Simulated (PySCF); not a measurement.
A compound of formula [C24H28IS]+ has these computed shifts in ppm, with the number of atoms in brackets (GIAO KT3/pcSseg-1 (def2-SVP on I), gas phase, PySCF SCF with an in-house response code, fitting set def2-universal-JFIT, grid level 2, non-relativistic but for scalar-relativistic core potentials on heavy atoms, on the GFN2-xTB geometry; 13C, 1H against isolated TMS; 33S against isolated CS2).

1H: 8.01 (1), 7.82 (2), 7.50 (1), 7.49 (1), 7.43 (1), 7.29 (1), 7.27 (1), 7.20 (2), 1.44 (9), 1.41 (9)
13C: 156.8 (1), 153.9 (1), 140.3 (1), 140.1 (1), 134.0 (1), 133.1 (1), 132.9 (1), 127.8 (2), 127.0 (1), 126.8 (1), 126.4 (1), 124.7 (1), 123.6 (2), 121.2 (1), 41.4 (1), 39.6 (1), 32.8 (3), 31.9 (3)
33S: 254.5 (1)

**Question.** Which structure gave them?

**Answer.** CC(C)(C)c1ccc([I+]c2ccc(C(C)(C)C)c(-c3cccs3)c2)cc1. Other isomers were not compared.

Cost: the KT3/pcSseg-1 I:def2-SVP NMR shielding run behind this (54 atoms in its input) took 1.9 min (wall time) on 2 threads of Arm Neoverse N1, with a peak memory of 1.3 GiB. The host was shared with other jobs, which can slow a run.
